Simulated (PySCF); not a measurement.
# Peak assignment

Atom-mapped SMILES (the numbers label the heavy atoms): `[CH3:1]/[CH:2]=[C:3](/[SiH2:4][F:5])[C:6]([F:7])([F:8])[F:9]`. Each H is labelled by its parent atom.

PySCF 2.14 calculation with GFN2-xTB structure and GIAO PBE0/pcSseg-1 shieldings; one conformer, non-relativistic Hamiltonian, equivalent nuclei averaged, in vacuum.

δ = σ(ref) − σ, references computed at the same level: TMS for 13C (186.93 ppm), 1H (31.72 ppm).

Q: Assign these signals to the numbered atoms. 13C{1H} NMR (computed): δ 163.8 (CH), 134.1 (C), 133.2 (C), 21.8 (CH3).

A: 
| δ (ppm) | atoms | environment | reason |
| --- | --- | --- | --- |
| 163.8 | C2 | alkene CH | an sp2 carbon of a C=C bond |
| 134.1 | C6 | CF3 carbon | 3 electronegative neighbours deshield it |
| 133.2 | C3 | fully substituted alkene carbon | the olefinic region |
| 21.8 | C1 | allylic methyl carbon | saturated and bonded to C and H only |

C6 and C3 lie closer than the usual error of such a calculation, so a measured spectrum could show them in the other order.

Q: Assign these signals to the numbered atoms. 1H NMR (400 MHz, computed): δ 6.97 (m, 1H), 5.38 (m, 2H), 2.30 (d, 3H).

A: 
6.97 → H(C2), hydrogen on an alkene CH: olefinic region
5.38 → H(Si4), hydrogen on a silicon bonded to C, F
2.30 → H(C1), hydrogen on an allylic methyl carbon: allylic position

Splittings by 19F in the carbon and heteronuclear signals aren't shown, as no couplings were computed. Shifts are as computed. Against solution values, carbons near 30 ppm lie about +3 ppm off and those near 130 ppm about +5 ppm. Of 1211 compounds with measured shifts, 218 miss one by over three times the rms of a fit or turn the order of signals round; such compounds aren't used in these exercises. Multiplicities follow the n + 1 count of equivalent neighbours, as no J values were calculated; m marks all less simple cases, F and P coupling included.

The PBE0/pcSseg-1 NMR shielding run behind this (15 atoms in its input) took 52 s (wall time) on one thread (processor not recorded).
